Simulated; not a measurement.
## Worked example: C3H7Br + AlH3(NH3) → C2H5Br + CH8AlN

Species: C3H7Br (2-bromopropane) `CC(C)Br`, singlet; AlH3(NH3), singlet; C2H5Br (bromoethane) `CCBr`, singlet; CH8AlN `C[NH2+][AlH3-]`, singlet. The partners trade CH3 for H: C–CH3 and N–H bonds give way to C–H and N–CH3.

Shapes, held fixed at every level: PBE0-D4/def2-TZVP. Programs: an electronic-structure code. The zero-point and thermal change to 298 K, harmonic and unscaled (PBE0-D4/def2-TZVP), is +2.0 kJ/mol.

At CCSD(T)/def2-TZVPP; 1 Eh = 2625.50 kJ/mol:

```
  species   energy (Eh)
   C3H7Br  -2691.029986
AlH3(NH3)   -300.284897
   C2H5Br  -2651.785490
   CH8AlN   -339.513930
```

Problem. Work out ΔH(298 K) of the reaction at this level.

Solution. 
1. Products less reactants: (-2651.785490) + (-339.513930) − [(-2691.029986) + (-300.284897)] = 0.015463 Eh = +40.6 kJ/mol.
2. With the thermal change: +40.6 + (+2.0) = +42.6 kJ/mol.

Other levels give +31.8 (HF/def2-SVP) to +43.2 kJ/mol (SPW92/def2-TZVPP). No measured value is set beside it here. Relativity is left out for Br. Outer-core shells of Br are correlated, in sets that cover them unevenly.

Timing: 28 timed runs behind this (inputs of 8 to 11 atoms) took 0.55 s to 3.4 min of wall time each (median 5.2 s), on 2 to 4 threads of Arm Neoverse V1 (where recorded). Some hosts were shared, so the times are rough. The program was a development build.
